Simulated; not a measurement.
Problem. These are the eigenvalues of the occupied orbitals of an atom or ion with whole-number occupations (Ry). Calculated with a radial shooting solver on a logarithmic mesh with Libxc functionals: Dirac Kohn-Sham, PBEsol, spin-unpolarised, spherical densities, point nucleus.

| orbital | eigenvalue |
|---|---|
| 1s1/2 | -10214.53 |
| 2s1/2 | -1965.545 |
| 2p1/2 | -1898.781 |
| 2p3/2 | -1490.515 |
| 3s1/2 | -509.9867 |
| 3p1/2 | -479.8355 |
| 3p3/2 | -383.9509 |
| 3d3/2 | -338.0159 |
| 3d5/2 | -319.4807 |
| 4s1/2 | -137.8000 |
| 4p1/2 | -123.9717 |
| 4p3/2 | -98.05103 |
| 4d3/2 | -76.62437 |
| 4d5/2 | -72.00553 |
| 4f5/2 | -43.76628 |
| 4f7/2 | -42.49144 |
| 5s1/2 | -34.19675 |
| 5p1/2 | -28.54404 |
| 5p3/2 | -21.86381 |
| 5d3/2 | -13.68372 |
| 5d5/2 | -12.68945 |
| 6s1/2 | -7.50881 |
| 6p1/2 | -5.77055 |
| 6p3/2 | -4.60774 |
| 5f5/2 | -3.73165 |
| 5f7/2 | -3.58355 |

Which element is it, and in what charge state? The configuration may be excited. Open shells, if any, fill j = l - 1/2 first.

Solution. Z = 99, einsteinium, charge +4: Es4+ in [Rn] 5f9. The list shows which subshells hold electrons but not how many an open one holds; the 1s level, -5107.3 hartree, gives Z - s = 101.1 by -(Z - s)^2/2, which with screening and relativity narrows Z to a few neighbours, and the depths of the outer levels then fix element, charge and occupations together.

Run time: the run behind this took 0.24 s (wall time) on one thread (processor not recorded).
